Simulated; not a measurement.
H2B2, SMILES `B=B` (charge 0, multiplicity 1). This singlet is an excited state: linear HBBH has two electrons in a degenerate pair of π orbitals and a triplet ground state.

Cartesian coordinates (Å):
```xyz
4

B     -0.7596     0.0216     0.2068
B      0.7596    -0.0219     0.2661
H     -1.9287     0.0555     0.1614
H      1.9287    -0.0552     0.3115
```
Charge 0, multiplicity 1.

Frozen-core energies in 6-31g from the program at a geometry from B3LYP-D3(BJ)/def2-TZVP; the HF reference has <S^2> = 0.00 and the T1 diagnostic is 0.011. Despite the small T1, the singlet is two-configurational (full CI natural occupations of 0.96 in each π orbital), while MP2, CCSD and CCSD(T) start from one closed-shell determinant.

```tsv
level	energy (Ha)
HF	-50.35320
MP2	-50.44295
CCSD	-50.47132
CCSD(T)	-50.47462
```

Question: Estimate the energies of full CI, and give each level's error against full CI.

Answer: 
```tsv
level	energy (Ha)	error against full CI (mHa)
MP2	-50.44295	36.39
CCSD	-50.47132	8.02
CCSD(T)	-50.47462	4.72
full CI	-50.47934	0.00
```
